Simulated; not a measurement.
At V, configuration [Xe] 4f14 5d10 6s1 6p1 7s1 (not the ground configuration).

Calculated with a radial shooting solver on a logarithmic mesh with Libxc functionals: scalar-relativistic Kohn-Sham, r2SCAN, spin-polarised, spherical densities, finite nucleus; open shells are filled with parallel spins first (spin-orbit coupling, left out, can overturn this in heavy ions); meta-GGA in the generalised Kohn-Sham scheme; Fermi nuclear charge, rms radius 5.5391 fm.

Energy parts (eV):
| part | energy |
|---|---|
| total | -621997.71 |
| kinetic | 710159.75 |
| electron-nucleus | -1554264.81 |
| Hartree | 233268.12 |
| exchange-correlation | -11160.77 |

Orbitals (lengths in bohr, moments of r in powers of bohr; r(90%) holds 90 % of the orbital's charge):
orbital  occ.  eigenvalue (eV)  r(90%)
1s up       1        -96021.14  0.0281
1s down     1        -96021.03  0.0281
2s up       1        -17480.24   0.100
2s down     1        -17480.21   0.100
2p up       3        -14876.02  0.0961
2p down     3        -14875.98  0.0961
3s up       1        -4314.558   0.243
3s down     1        -4314.507   0.243
3p up       3        -3572.699   0.252
3p down     3        -3572.641   0.252
3d up       5        -2847.950   0.237
3d down     5        -2847.894   0.237
4s up       1        -1060.919   0.520
4s down     1        -1060.782   0.519
4p up       3        -816.9633   0.561
4p down     3        -816.8163   0.561
4d up       5        -543.6000   0.603
4d down     5        -543.4314   0.603
4f up       7        -245.0943   0.657
4f down     7        -244.9177   0.656
5s up       1        -237.9660    1.12
5s down     1        -237.6544    1.12
5p up       3        -167.6244    1.28
5p down     3        -167.3182    1.28
5d up       5         -88.2652    1.63
5d down     5         -87.4339    1.60
6s up       1         -63.4032    2.52
6s down     0         -59.7544    2.51
6p up       1         -46.3636    3.04
6p down     0         -42.7352    3.05
6d up       0         -28.2695    4.17
7s up       1         -27.3305    4.92
7p up       0         -21.6214    5.61

The highest occupied level is 7s up at -27.330 eV. The configuration is held as typed, so some empty levels lie below it. Spin moment in Bohr magnetons: 3.

Cost: the calculation behind this took 0.28 s of wall time on one thread (processor not recorded).
